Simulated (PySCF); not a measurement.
Geometry (Å), X unknown:
```tsv
atom	x	y	z
X1	0.54	0.76	0.41
H2	0.57	0.77	2.13
H3	2.17	0.75	-0.16
C4	-0.47	2.52	-0.30
H5	0.01	3.42	0.10
H6	-1.52	2.51	0.02
H7	-0.43	2.56	-1.40
C8	-0.46	-1.04	-0.27
C9	0.27	-2.32	0.10
H10	-0.58	-0.95	-1.36
H11	-1.48	-1.02	0.16
H12	-0.27	-3.21	-0.26
H13	1.28	-2.36	-0.33
H14	0.37	-2.43	1.19
```

Total charge 0, multiplicity 1, PBE0-D3(BJ)/def2-SVP geometry.

GIAO shieldings of the other atoms, PBE0, x2c-TZVPall-2c with free s on X and pcSseg-1 elsewhere, two-component X2C with screened spin–orbit coupling, gas phase (PySCF).

| atoms | spin-free (ppm) | with spin–orbit (ppm) |
| --- | --- | --- |
| C4 | 195.4 | 197.5 |
| C8 | 178.3 | 180.5 |
| C9 | 170.6 | 170.5 |
| H2/H3 | 26.85 | 26.56 |
| H5/H6/H7 | 31.14 | 30.98 |
| H10/H11 | 30.45 | 30.30 |
| H12/H13/H14 | 29.99 | 29.95 |

The difference holds spin–orbit coupling.

What is X, and roughly what is its own shielding with spin–orbit coupling?

Answers

X is tin (Sn); σ = 3583 ppm at X1. The compound is `[H][Sn]([H])([CH3])[CH2]C`, C3H10Sn.

Run times: of two timed runs behind this (inputs of 14 atoms), the shorter took 30 s of wall time and the longer 88 s, on one thread of Arm Neoverse V2. The hosts were shared, so the times are rough.
